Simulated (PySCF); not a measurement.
Compound: C₅H₁₀FS (doublet state).
Cartesian coordinates in Å at the GFN2-xTB level; atoms count from 1:
```xyz
17
C5H10FS angstrom
C     -1.6873    1.5278    0.0469
C     -1.0838    0.6738   -1.0790
C      0.0018   -0.2113   -0.5718
C     -0.3096   -1.4388    0.1765
F     -0.3543   -1.2386    1.5730
S      1.6238    0.3410   -0.7820
C      2.5417   -0.4497    0.5785
H     -2.0759    0.8921    0.8387
H     -2.4961    2.1415   -0.3419
H     -0.9264    2.1785    0.4707
H     -1.8782    0.0672   -1.5257
H     -0.6785    1.3333   -1.8486
H     -1.3057   -1.8127   -0.0819
H      0.4375   -2.2276    0.0365
H      3.4920    0.0703    0.6443
H      1.9822   -0.3355    1.5006
H      2.7098   -1.4993    0.3553
```

The hyperfine couplings belong to this conformer and change with its torsions.

As a line formula: `CC[C](CF)SC` [radical].

Computed with UKS B3LYP, pcH-1 on C F H S, non-relativistic, mean-field spin-orbit, GIAO in PySCF. One conformer (not necessarily the lowest) at the GFN2-xTB geometry, without solvent, vibrations or thermal averaging. A GFN2-xTB geometry isn't a minimum of the functional, and hyperfine couplings can be far from their values at a DFT geometry. Stability of the SCF solution: not tested.

(1) Match the computed a_iso(1H) values +23.6, +14.9, +10.0, +2.6 MHz (means over equivalent nuclei) with the sites H8/H9/H10; H11/H12; H13/H14; H15/H16/H17.

Results:

(1) 
| site | a_iso (MHz) | ρ(0) (bohr⁻³) | position | distance from C3 (Å) | bound to | spin population there | largest \|T\| (MHz) |
| --- | --- | --- | --- | --- | --- | --- | --- |
| H8/H9/H10 | +2.6 | +0.0006 | γ, 3 bonds from C3 | 2.98 | C1 | +0.04 | 5.5 |
| H11/H12 | +23.6 | +0.0053 | β, 2 bonds from C3 | 2.12 | C2 | -0.06 | 8.0 |
| H13/H14 | +14.9 | +0.0033 | β, 2 bonds from C3 | 2.14 | C4 | -0.01 | 8.6 |
| H15/H16/H17 | +10.0 | +0.0022 | γ, 3 bonds from C3 | 3.24 | C7 | 0.00 | 4.4 |

ρ(0) is the spin density at the nucleus and T the dipolar tensor; a_iso includes a spin–orbit part; entries for several nuclei are means. Largest spin populations (Mulliken): C3 (+0.76) and S6 (+0.17). The angles at C3 add up to 359.8°, so it is planar.

β density exceeds α density at some nuclei, such as C2 (-0.0191) and C4 (-0.0185), spin density in bohr⁻³. In a single determinant that takes different orbitals for the two spins, that is spin polarisation.

Means are taken over nuclei equivalent by connectivity, which assumes that they swap fast. The three 1H nuclei of mean +2.6 MHz run from -3.6 to 13.6 MHz in the frozen geometry. The three 1H nuclei of mean +10.0 MHz run from 6.5 to 16.4 MHz in the frozen geometry. The 1H value of +23.6 MHz is a mean of couplings from 15.1 to 32.0 MHz in this one geometry, not an average over conformers. The 1H value of +14.9 MHz is a mean of couplings from 7.9 to 21.8 MHz in this one geometry, not an average over conformers.

The PySCF run behind this (17 atoms in its input) took 2.3 min of wall time on one thread of Arm Neoverse N1, with a peak memory of 1 GiB. The host was shared with other jobs, which can slow a run.
